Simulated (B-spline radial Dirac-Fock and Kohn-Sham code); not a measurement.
## Compton profile of Ds⁵⁺

System: Ds⁵⁺, configuration [Rn] 5f14 6d5 (predicted ground configuration).

Input file task.json (cfg lists n, l and occupation; rrms is the nuclear radius in fm):

```json
{"items": [{
  "Z": 110,
  "q": 5,
  "cfg": [[1, 0, 2], [2, 0, 2], [2, 1, 6], [3, 0, 2], [3, 1, 6], [3, 2, 10], [4, 0, 2], [4, 1, 6], [4, 2, 10], [4, 3, 14], [5, 0, 2], [5, 1, 6], [5, 2, 10], [5, 3, 14], [6, 0, 2], [6, 1, 6], [6, 2, 5]],
  "A": 282,
  "rrms": 6.0522,
  "do": ["scatter"],
  "s": [0.0, 0.05, 0.1, 0.15, 0.2, 0.25, 0.3, 0.35, 0.4, 0.45, 0.5, 0.6, 0.7, 0.8, 0.9, 1.0, 1.1, 1.2, 1.4, 1.6, 1.8, 2.0, 2.5, 3.0, 3.5, 4.0, 5.0, 6.0],
  "pz": [0, 0.1, 0.2, 0.3, 0.4, 0.5, 0.6, 0.8, 1.0, 1.2, 1.4, 1.6, 1.8, 2.0, 2.5, 3.0, 4.0, 5.0, 7.0, 10.0, 15.0, 20.0, 30.0, 40.0, 60.0, 100.0],
  "hv_scatter": [1000, 17479.3, 20000, 30000, 100000, 200000, 500000, 1000000]
}]}
```

Command: `python xray_run.py task.json out`

Method: the impulse approximation on Dirac-Fock orbitals of the configuration average with a finite nucleus. Computed with a radial finite-basis atomic code. pz is in atomic units of momentum; subshell profiles are per electron, for a selection of subshells; open shells are spread over both j values by their weights.

| pz | J total | J 3p1/2 | J 5s1/2 | J 5f5/2 | J 6d5/2 |
| --- | --- | --- | --- | --- | --- |
| 0 | 9.080 | 0.0253 | 0.162 | 0.0967 | 0.273 |
| 0.2 | 9.058 | 0.0253 | 0.161 | 0.0967 | 0.273 |
| 0.3 | 9.029 | 0.0253 | 0.159 | 0.0967 | 0.273 |
| 0.4 | 8.987 | 0.0253 | 0.158 | 0.0967 | 0.273 |
| 0.5 | 8.928 | 0.0253 | 0.156 | 0.0967 | 0.272 |
| 0.6 | 8.850 | 0.0253 | 0.153 | 0.0967 | 0.270 |
| 0.8 | 8.624 | 0.0253 | 0.147 | 0.0966 | 0.263 |
| 1 | 8.297 | 0.0253 | 0.139 | 0.0966 | 0.246 |
| 1.2 | 7.879 | 0.0253 | 0.130 | 0.0966 | 0.219 |
| 1.4 | 7.405 | 0.0253 | 0.120 | 0.0964 | 0.184 |
| 1.6 | 6.920 | 0.0253 | 0.110 | 0.0962 | 0.147 |
| 1.8 | 6.463 | 0.0253 | 0.0995 | 0.0957 | 0.111 |
| 2 | 6.060 | 0.0253 | 0.0891 | 0.0949 | 0.0797 |
| 2.5 | 5.303 | 0.0253 | 0.0650 | 0.0910 | 0.0305 |
| 3 | 4.781 | 0.0253 | 0.0458 | 0.0841 | 0.0123 |
| 4 | 3.869 | 0.0252 | 0.0246 | 0.0635 | 0.00789 |
| 5 | 3.012 | 0.0250 | 0.0197 | 0.0412 | 0.00660 |
| 7 | 1.961 | 0.0243 | 0.0176 | 0.0126 | 0.00180 |
| 10 | 1.317 | 0.0221 | 0.00591 | 0.00251 | 0.000686 |
| 15 | 0.7139 | 0.0156 | 0.00272 | 0.00196 | 0.000283 |
| 20 | 0.4186 | 0.00878 | 0.00135 | 0.00101 | 6.83e-05 |
| 30 | 0.1754 | 0.00189 | 0.000264 | 0.000151 | 4.97e-05 |
| 40 | 0.08767 | 0.000867 | 0.000207 | 2.27e-05 | 2.11e-05 |
| 60 | 0.03000 | 0.000729 | 2.89e-05 | < 1e-6 | 2.42e-06 |
| 100 | 0.007804 | 0.000206 | 7.53e-06 | < 1e-6 | < 1e-6 |

J(0) = 9.080. The 6p3/2 subshell gives the largest part, 13 %.

Mean momentum ⟨p⟩ by subshell (a.u.): 1s1/2 167, 2s1/2 58.9, 2p1/2 75.1, 2p3/2 51.2, 3s1/2 27.7, 3p1/2 32.8, 3p3/2 25.8, 3d3/2 30.9, 3d5/2 29.2, 4s1/2 14.9, 4p1/2 16.8, 4p3/2 14.0, 4d3/2 15.8, 4d5/2 15.2, 4f5/2 17.0, 4f7/2 16.6, 5s1/2 7.96, 5p1/2 8.64, 5p3/2 7.28, 5d3/2 7.66, 5d5/2 7.31, 5f5/2 6.93, 5f7/2 6.76, 6s1/2 3.70, 6p1/2 3.85, 6p3/2 3.09, 6d3/2 2.80, 6d5/2 2.65.
